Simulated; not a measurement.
Ideal-gas functions of `FC1(F)N[SiH2]1` at 800 K and 1 bar, from a frequency run at PBE0-D4/def2-TZVP.

Molar mass 95.12 g/mol, point group C1 (symmetry number 1), electronic degeneracy 1, moments of inertia 72.589, 153.012, 175.157 u Å². Harmonic wavenumbers (cm⁻¹, unscaled): 89, 266, 387, 477, 521, 547, 651, 689, 717, 812, 965, 1018, 1088, 1195, 1315, 2241, 2257, 3623.

Use S(trans) = R[1.5 ln M + 2.5 ln T − 1.1517]; rotational temperatures θ = 24.2544 K / I; S(rot) = R[ln(√π/σ · √(T³/θAθBθC)) + 1.5]; for each mode x = 1.438777 ν̃/T, S = R[x/(eˣ − 1) − ln(1 − e⁻ˣ)] and H = RT x/(eˣ − 1); 1 cm⁻¹ = 0.0119627 kJ/mol; R = 8.31446 J/(mol·K).

Problem. By hand: the entropy, in J/(mol·K).

Solution. Translation 186.2. Rotation: θ = 0.3341, 0.1585, 0.1385 K, giving 121.0. Vibration, mode by mode: 23.56, 14.52, 11.49, 9.84, 9.15, 8.78, 7.46, 7.04, 6.75, 5.87, 4.70, 4.36, 3.94, 3.39, 2.86, 0.76, 0.74, 0.09, in all 125.3. Electronic 0.0. Sum 432.5 J/(mol·K).

Problem. By hand: H − E and G − E in kJ/mol, counted from the electronic energy.

Solution. Zero-point energy ½ × 18858 × 0.0119627 = 112.8; thermal vibration 52.6; translation, rotation and pV give 4 RT = 26.6. H − E = 192.0 kJ/mol, and G − E = 192.0 − 800 × 432.5/1000 = -154.0 kJ/mol.

Vibration gives 29 % of the entropy, 23.6 J/(mol·K) of it from the mode under 150 cm⁻¹: soft modes count most, and the harmonic formula is weakest for them. The sum counts one conformer and one mirror image; others add a mixing term.

Wall-clock times of runs on this molecule (8 atoms): PBE0-D4/def2-TZVP relaxation, 49 s; PBE0-D4/def2-TZVP vibrational analysis, 2.3 min. They ran on 2 threads of Arm Neoverse V1. The hosts were shared, so the times are rough. The program was a development build.
